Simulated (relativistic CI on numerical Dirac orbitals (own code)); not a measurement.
Cf XCVII: sensitivity of the levels to the model

Base calculation: Dirac-Coulomb-Breit CI, separate exchange-only KLI orbitals for each configuration, model QED (radiative potential, 1s self-energy scaled to tabulated hydrogen-like ionisation energies), unscaled Slater integrals.

Configurations in the expansion: 1s2, 1s.2s, 1s.2p, 1s.3s, 1s.3p, 1s.3d, 1s.4s, 1s.4p, 1s.4d, 1s.4f, 1s.5s, 1s.5p, 1s.5d, 1s.5f, 1s.5g, 1s.6s, 1s.6p, 1s.6d, 2s2. Levels of other configurations are missing.

Variants: (1) one mean potential for all configurations. Shifts of the energy above 1s2 1S_0, in eV, for the lowest level and the first level of each name with at least 55 % of one term (blank where a level changes its place among those of its configuration and J or its character, or is not in the variant):

| Level | Base | Δ(1) |
| --- | --- | --- |
| 1s2 1S_0 | 0 | 0 |
| 1s.2s 3S_1 | 111351 | -3 |
| 1s.2p 3P°_1 | 111496 | -4 |
| 1s.2p 3P°_0 | 111644 | -4 |
| 1s.2s 1S_0 | 111658 | -1 |
| 1s.2p 3P°_2 | 117481 | -3 |
| 1s.2p 1P°_1 | 117550 | -3 |
| 1s.3s 3S_1 | 133893 | -3 |
| 1s.3p 3P°_1 | 133928 | -4 |
| 1s.3p 3P°_0 | 133965 | -4 |
| 1s.3s 1S_0 | 133974 | -3 |
| 1s.3p 3P°_2 | 135714 | -3 |
| 1s.3d 3D_2 | 135721 | -3 |
| 1s.3d 3D_1 | 135731 | -3 |

At this charge energies of transitions that change n are usually good to better than 1 %, and those within a shell (Δn = 0) to a few per cent.

Ionisation energy from the two ground configurations alone: base 150585 eV. The NIST ASD value (theoretical) is 150593 eV.

LS names give the leading component of a level, which can be under half, so a name can repeat, a term be missing and a line seem to break the LS rules.

Run times: of two timed runs behind this, the shorter took 1.7 s of wall time and the longer 3.9 s, on one thread (processor not recorded).
